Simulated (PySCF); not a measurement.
## Polarisability and C₆ of At³⁺ (astatine, charge +3)

[Xe] 4f14 5d10 6s2 6p2, high-spin 3P determinant. Computed with PySCF 2.14 in aug-cc-pwCVTZ-DK3 (11s10p8d5f1g, 125 functions), with the spin-free X2C one-electron Hamiltonian (Gaussian nucleus). Coupled (time-dependent) response in atomic units; α is the mean over directions.

```
method  mean α (bohr³)         α xx, yy, zz  C₆ (like pair)  S(−4)
  MN15           10.89  10.60, 11.04, 11.04           74.15  22.12
```

S(−4) is the Cauchy moment in α(ω) = α(0) + S(−4) ω² + …

Spin-orbit coupling is absent.

α(iu) at MN15:

```tsv
u (hartree)	α(iu) (bohr³)
0	10.89
0.0500	10.84
0.100	10.68
0.200	10.09
0.300	9.264
0.500	7.468
0.750	5.634
1.00	4.375
1.50	2.915
2.00	2.124
3.00	1.294
5.00	0.6245
```

A single London oscillator, α(iu) = α/(1 + u²/ω²), gives C₆ = (3/4) ω α². Matching the computed C₆ needs ω = 4 × 74.15 / (3 × 10.89²) = 0.834 hartree.

For an ion, C₆ is the dispersion term alone; charge-induced terms of lower order in 1/R come first.

The components differ because the open shell of this determinant is not spherical; for a pure term their mean is the scalar polarisability.

Spin-orbit coupling is strong in this species (close to jj coupling), so the high-spin LS determinant is a model state, not a physical level.
